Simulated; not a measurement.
Values are calculated unless marked as measured or tabulated.
Q: Ionisation of neutral nobelium, [Rn] 5f14 7s2, to [Rn] 5f14 7s1 as the strength of local exchange is varied. Level of theory: scalar-relativistic Kohn-Sham, Slater X-alpha exchange (alpha = 2/3 is LDA exchange), no correlation, spin-unpolarised, spherical densities, finite nucleus; Fermi nuclear charge, rms radius 5.9 fm (estimated from 0.836 A^(1/3) + 0.57 fm) (a radial shooting solver on a logarithmic mesh with Libxc functionals).

alpha  E(No) (hartree)  exchange (hartree)  IE (eV)  -e of the level emptied (eV)  <r> of it (bohr)
0.667      -36513.4461           -543.4641    6.217                    3.457 (7s)             3.821
0.892      -36699.1343           -730.7579    7.495                    4.624 (7s)             3.586
1.009      -36796.0914           -828.9324    8.207                    5.287 (7s)             3.476
1.011      -36797.7511           -830.6153    8.219                    5.299 (7s)             3.475
?          -36544.7357           -574.9568    6.424                    3.644 (7s)             3.779

Which alpha was used in the last row?

A: alpha = 0.705. NIST Atomic Spectra Database: 6.626 eV (measured). The Delta-SCF value meets it near alpha = 0.74. Spin polarisation and multiplet splitting are left out, so open shells lie too high by an amount that depends on their filling.

Beside tabulated values, note that spin-unpolarised runs miss the spin-polarisation part of the exchange energy of open shells, and scalar-relativistic runs lack spin-orbit coupling.

Run times: 10 timed runs behind this needed 0.23 to 0.26 s of wall time each (median 0.24 s), on one thread (processor not recorded).
